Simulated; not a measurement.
Cf LXXI, 28 electrons, occupied as [Ar] 3d10.

Method: non-relativistic Kohn-Sham, TPSS, spin-polarised, spherical densities, point nucleus; meta-GGA in the generalised Kohn-Sham scheme; relativity is left out, which matters for an element this heavy; computed with a radial shooting solver on a logarithmic mesh with Libxc functionals.

Energy parts (Ry):
part                        energy
total                  -50595.2382
kinetic                 50591.9540
electron-nucleus      -107795.6641
Hartree                  7211.8452
exchange-correlation     -603.3734

Orbitals (lengths in bohr, moments of r in powers of bohr; <r^-3> diverges for s and p1/2):
orbital  occ.  eigenvalue (Ry)  <r^-3>       <r^4>      <r>
1s          2        -8765.639       -   2.536e-07  0.01542
2s          2        -1813.954       -  0.00003873  0.06419
2p          6        -1770.497   34470  0.00002388  0.05409
3s          2        -693.9186       -    0.001088   0.1552
3p          6        -673.5334    8377   0.0009266   0.1466
3d         10        -636.7815    1535   0.0005677   0.1264

The highest occupied level is 3d at -8663.9 eV. Virial ratio -V/T = 2.00006.

The run behind this needed 0.08 s (wall time) on one thread (processor not recorded).
